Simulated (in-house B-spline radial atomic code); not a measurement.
# The neptunium ion Np⁸⁺: [Xe] 4f14 5d9 5f1 6s2 6p4 7g1 (an excited or competing configuration)

Computed with an all-electron radial atomic-structure program (B-spline basis): Dirac-Hartree-Fock, average of configuration, Fermi nucleus of rms radius 5.74355 fm.

Z_r = [3n² - l(l+1)]/(2<r>); Z_e = n√(-2ε); the last column is Slater's effective charge. Values are occupation-weighted means over j. An effective charge above Z reflects the relativistic contraction of the inner shells.

```tsv
shell	electrons	ε (eV)	<r> (bohr)	Z_r	Z_e	Slater
1s	2	-119680	0.01344	111.61	93.79	92.70
2s	2	-22744	0.05559	107.93	81.77	88.85
2p	6	-19222	0.05189	96.35	75.18	88.85
3s	2	-5948.9	0.1447	93.32	62.73	81.75
3p	6	-4944.5	0.1483	84.30	57.19	81.75
3d	10	-3926.9	0.1366	76.88	50.97	71.85
4s	2	-1671.3	0.3141	76.40	44.33	65.25
4p	6	-1333.2	0.336	68.45	39.60	65.25
4d	10	-949.08	0.351	59.83	33.41	53.85
4f	14	-564.35	0.3465	51.95	25.76	42.45
5s	2	-487.5	0.6524	57.48	29.93	35.35
5p	6	-376.18	0.725	50.34	26.29	35.35
5d	9	-243.47	0.8373	41.21	21.15	22.20
6s	2	-168.96	1.325	40.76	21.14	15.95
6p	4	-134.53	1.502	35.29	18.87	15.95
5f	1	-127.72	1.082	29.12	15.32	16.00
7g	1	-24.417	6.253	10.16	9.38	-
```

The least bound orbital is 7g7/2 at -24.41 eV, and it is also the most diffuse (<r> = 6.253 bohr). The part-filled 5d shell lies below the filled 6s shell in orbital energy.

Spin-orbit splittings of the orbital energies (j = l + 1/2 above j = l - 1/2 when positive): 2p 4043 eV, 3p 943.9 eV, 3d 188.9 eV, 4p 250.8 eV, 4d 46.3 eV, 4f 12.02 eV, 5p 61.27 eV, 5d 9.565 eV, 6p 14.96 eV, 5f 1.308 eV, 7g -0.007113 eV.

For the 1s electron the small component carries 13.1 % of the norm, the zero-frequency Breit interaction raises the level by 530.8 eV, self-energy by 365.8 eV, and vacuum polarisation lowers it by 92.7 eV.

Run time: the run behind this took 2 s of wall time on one thread (processor not recorded).
